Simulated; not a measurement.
Kinetic energies: the exact non-interacting value of the Kohn-Sham orbitals and orbital-free approximations, in hartree. Species: Hg2+ [Xe] 4f14 5d10; Rf3+ [Rn] 5f14 7s1; Ra [Rn] 7s2. Calculated with a radial shooting solver on a logarithmic mesh with Libxc functionals: non-relativistic Kohn-Sham, PBE, spin-polarised, spherical densities, point nucleus. Every spin shell is full or empty, so the densities are truly spherical. Functionals are evaluated on that one density, not self-consistently.

functional         Hg2+     Rf3+       Ra
exact           18407.5  34334.0  23093.3
Thomas-Fermi      17557    32882    22063
von Weizsacker   6517.3    11124   7916.3
TF + vW           24074    44006    29979
TF + vW/9         18281    34118    22943
TF + vW/5         18860    35107    23646
LC94              18410    34349    23103
APBEK             18415    34353    23108
revAPBEK          18440    34394    23138
Perdew 92         18282    34120    22944
Thakkar           18263    34046    22911
Pearson           18253    34075    22910
PG1               20690    38187    25856
DePristo-Kress    18370    34267    23051

Run times: 3 timed runs behind this took 0.4 to 0.52 s of wall time each, on one thread (processor not recorded).
